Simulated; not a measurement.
Reactions of BH₄NO (`NBO`).

Isolated molecules relaxed with PBE0-D4/def2-TZVP; ΔE leaves out vibrations. CCSD(T)/CBS is the MP2 limit (def2-TZVPP, def2-QZVPP) plus CCSD(T) − MP2 in def2-TZVPP, frozen cores. This one scheme is used for every species. For Br outer-core shells are correlated without core-valence functions, which leaves a few kJ/mol of doubt a bond. Scalar relativity is left out up to krypton. One conformer a species, not always the lowest.

Question: Order these by ΔE at CCSD(T)/CBS, lowest first. (Best estimate.)
A. `NBO` + `O[SiH2]F` → `NBO[SiH2]F` + H₂O
B. `NBO` + `CNC` → `CN(C)BN` + H₂O
C. `NBO` + HBr → `NBBr` + H₂O

Answer: A (-1.3 kcal/mol), B (+3.2 kcal/mol), C (+6.7 kcal/mol).

Largest T1 diagnostic: 0.012, for `NBO[SiH2]F`.

Wall-clock times of runs on species here: PBE0-D4/def2-TZVP vibrational analysis (7 runs), 0.8 s to 3 min each. They ran on 2 to 4 threads of AMD EPYC 7R13 (where recorded). Some shared hosts; development build.
